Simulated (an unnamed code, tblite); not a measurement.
Cost and result up the ladder for the cluster Cd3Te3 (6 atoms). The state is a singlet with charge 0. Geometry: PBE-D4/def2-SVP.

Cartesian coordinates in Å:
```
Cd 0.720 -0.769 1.582
Cd -0.201 -0.734 -1.385
Cd -2.534 0.976 -0.317
Te -0.087 -2.955 0.235
Te 1.381 1.541 -1.397
Te 0.721 1.940 1.281
```

The unnamed code on 2 threads of AMD EPYC 7R13 on a shared host; xTB runs through tblite. Times are rough, summed over both states, and most runs start from the orbitals of an earlier one. r2SCAN0-D4/def2-TZVP serves as the yardstick here, not as an exact answer. The other state is a doublet.

In the def2 sets Cd, Te take a core potential; there is no spin–orbit coupling. The xTB rows come from tblite. HOMO above LUMO, or a gap near zero within one spin, warns that the state may not be the lowest or that an electron is smeared out. The structure comes from a short search, and lower isomers may exist.

Raw xTB energies of ions are shifted by several eV.

```csv
level,functions,wall time,vertical IE (eV),difference from r2SCAN0-D4/def2-TZVP (eV),remarks
GFN1-xTB,39,–,11.36,4.06,–
GFN2-xTB,39,–,11.47,4.17,–
PBE-D4/def2-TZVP,270,36 s,7.05,-0.24,gap within one spin near zero (+1 doublet)
PBE0-D4/def2-TZVP,270,96 s,7.24,-0.05,–
r2SCAN0-D4/def2-TZVP,270,1.9 min,7.30,0.00,–
```
